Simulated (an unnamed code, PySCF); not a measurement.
Pair of molecules: HF (SMILES F) (first 2 atoms) with CH6Si (SMILES C[SiH3]); geometry from B3LYP-D3(BJ)/def2-TZVP, rigid monomers moved along the line of their centres of mass till H2···H8 is 1.91 Å.
(charge 0, multiplicity 1):
```xyz
10

F      0.46225     0.63421    -0.36073
H      0.76977     0.16003     0.38074
C     -1.25049     0.45972     2.89548
Si     0.24726    -0.59815     3.25882
H     -0.95390     1.46891     2.60617
H     -1.89087     0.53031     3.77651
H     -1.83742     0.03686     2.07887
H      1.12112    -0.69115     2.04864
H     -0.12732    -1.98582     3.61306
H      1.08325    -0.02326     4.33679
```

Interaction energies are E(AB) − E(A) − E(B) at the monomers' geometry in the complex; basis-set methods are counterpoise corrected.

Cores are frozen in the correlated methods. CBS: X⁻³ extrapolation of the correlation energy, Hartree–Fock from the larger set.

Run with the unnamed code with Gaussian orbitals; PySCF for the dispersion terms. Each number belongs to the level named beside it.

PBE/def2-TZVPPD gives -2.62 kcal/mol for the interaction energy.

Question: Where do these levels fall relative to PBE: PBE-D3(BJ)/def2-TZVPPD, r2SCAN/def2-TZVPPD, B3LYP/def2-TZVPPD, wB97M-V/def2-TZVPPD, MP2/CBS(aug-cc-pV(D+d)Z, aug-cc-pV(T+d)Z), MP2/CBS(aug-cc-pV(D+d)Z, aug-cc-pV(T+d)Z) + ΔCCSD(T)/aug-cc-pV(D+d)Z.

Answer: PBE-D3(BJ)/def2-TZVPPD -0.63; r2SCAN/def2-TZVPPD -0.04; B3LYP/def2-TZVPPD 0.67; wB97M-V/def2-TZVPPD 0.03; MP2/CBS(aug-cc-pV(D+d)Z, aug-cc-pV(T+d)Z) 0.25; MP2/CBS(aug-cc-pV(D+d)Z, aug-cc-pV(T+d)Z) + ΔCCSD(T)/aug-cc-pV(D+d)Z 0.20 kcal/mol. 4 of 6 lie above PBE; the widest gap is to B3LYP/def2-TZVPPD.
